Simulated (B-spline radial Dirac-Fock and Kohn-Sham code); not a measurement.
**Magnetic form factor of the 4f shell of Th⁴²⁺**

System: Th⁴²⁺, [Kr] 4d10 4f2.

The run's input, task.json:

```json
{"items": [{
  "Z": 90,
  "q": 42,
  "cfg": [[1, 0, 2], [2, 0, 2], [2, 1, 6], [3, 0, 2], [3, 1, 6], [3, 2, 10], [4, 0, 2], [4, 1, 6], [4, 2, 10], [4, 3, 2]],
  "A": 232,
  "rrms": 5.7848,
  "do": ["scatter"],
  "s": [0.0, 0.05, 0.1, 0.15, 0.2, 0.25, 0.3, 0.35, 0.4, 0.45, 0.5, 0.6, 0.7, 0.8, 0.9, 1.0, 1.1, 1.2, 1.4, 1.6, 1.8, 2.0, 2.5, 3.0, 3.5, 4.0, 5.0, 6.0],
  "pz": [0, 0.1, 0.2, 0.3, 0.4, 0.5, 0.6, 0.8, 1.0, 1.2, 1.4, 1.6, 1.8, 2.0, 2.5, 3.0, 4.0, 5.0, 7.0, 10.0, 15.0, 20.0, 30.0, 40.0, 60.0, 100.0],
  "hv_scatter": [1000, 5000, 10000, 20000, 30000, 100000, 200000, 1000000]
}]}
```

Run with: `python xray_run.py task.json out`

Model: Dirac-Fock densities. Program: an atomic code on a B-spline grid. ⟨j_K⟩ is the integral of the 4f radial density with the spherical Bessel function j_K(4πsr), s = sin θ/λ.

Hund's rules give S = 1, L = 5, J = 4 for 4f2, so g = 0.800, and the dipole approximation is F = ⟨j0⟩ + C₂⟨j2⟩ with C₂ = (2 − g)/g = 1.500.

```
s (Å⁻¹)    ⟨j0⟩    ⟨j2⟩    ⟨j4⟩    ⟨j6⟩  F (dipole)
      0  1.0000  0.0000  0.0000  0.0000      1.0000
   0.05  0.9980  0.0008  0.0000  0.0000      0.9992
    0.1  0.9919  0.0032  0.0000  0.0000      0.9968
   0.15  0.9819  0.0072  0.0000  0.0000      0.9927
    0.2  0.9680  0.0127  0.0001  0.0000      0.9871
   0.25  0.9505  0.0196  0.0002  0.0000      0.9799
    0.3  0.9294  0.0278  0.0003  0.0000      0.9712
   0.35  0.9051  0.0372  0.0006  0.0000      0.9609
    0.4  0.8779  0.0476  0.0009  0.0000      0.9492
   0.45  0.8478  0.0588  0.0015  0.0000      0.9361
    0.5  0.8155  0.0708  0.0022  0.0000      0.9216
    0.6  0.7448  0.0961  0.0043  0.0001      0.8889
    0.7  0.6686  0.1220  0.0075  0.0003      0.8516
    0.8  0.5895  0.1472  0.0118  0.0006      0.8104
    0.9  0.5101  0.1705  0.0175  0.0011      0.7659
      1  0.4327  0.1908  0.0243  0.0019      0.7189
    1.1  0.3591  0.2074  0.0323  0.0031      0.6702
    1.2  0.2908  0.2199  0.0411  0.0046      0.6206
    1.4  0.1737  0.2319  0.0603  0.0092      0.5215
    1.6  0.0852  0.2278  0.0795  0.0158      0.4269
```

Radial moments of the shell: ⟨r²⟩ = 0.1101, ⟨r⁴⟩ = 0.01918, ⟨r⁶⟩ = 0.004868 in powers of bohr.

Values without a named source are computed, but for edge energies of neutral atoms, which are taken from tables.
